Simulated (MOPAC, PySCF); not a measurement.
CH₅BN₂, SMILES `B=NCN` (B–N–C–N torsion -12°, N–C–N–H torsion -177°), neutral singlet in the gas phase. 

Cartesian coordinates (Å):
```xyz
9

B      2.1232    -0.1868     0.1216
N      0.9443     0.0280    -0.1750
C     -0.4113     0.2555    -0.4742
N     -1.2776    -0.4399     0.4781
H      3.2402    -0.3827     0.3961
H     -0.6413    -0.1341    -1.4710
H     -0.5806     1.3423    -0.5057
H     -2.2497    -0.3042     0.2232
H     -1.1472    -0.0541     1.4069
```
Charge 0, spin multiplicity 1.

All levels are single points at this geometry (B3LYP-D3(BJ)/def2-TZVP); Pople sets use spherical d functions. Orbital energies aren't observables, and empty levels follow the basis.

| level | HOMO (eV) | LUMO (eV) | gap (eV) | dipole (D) | vertical IE, Delta-SCF (eV) |
|---|---|---|---|---|---|
| B3LYP-D3(BJ)/def2-TZVP in PySCF | -6.74 | 0.28 | 7.03 | 1.40 | 9.27 |
| PBE-D3(BJ)/def2-TZVP in PySCF | -5.53 | -0.33 | 5.19 | 1.48 | 8.97 |
| B3LYP/6-311+G** in PySCF | -6.80 | -0.20 | 6.59 | 1.46 | – |
| B3LYP/6-31G* in PySCF | -6.37 | 1.14 | 7.51 | 1.55 | 9.05 |
| BP86/6-31G* in PySCF | -5.22 | 0.27 | 5.48 | 1.64 | – |
| M06-2X/6-31G* in PySCF | -8.13 | 2.32 | 10.45 | 1.54 | – |
| PBE/6-31G* in PySCF | -5.10 | 0.34 | 5.44 | 1.64 | 8.74 |
| HF/3-21G in PySCF | -10.07 | 5.29 | 15.35 | 1.79 | – |
| HF/6-31G* in PySCF | -10.20 | 5.15 | 15.35 | 1.42 | 8.23 |
| HF/STO-3G in PySCF | -8.55 | 10.40 | 18.95 | 1.66 | – |
| AM1 in MOPAC | -9.68 | 1.84 | 11.52 | 1.48 | – |
| PM3 in MOPAC | -9.98 | 1.96 | 11.94 | 3.31 | – |
| PM7 in MOPAC | -10.00 | 0.58 | 10.59 | 3.53 | – |
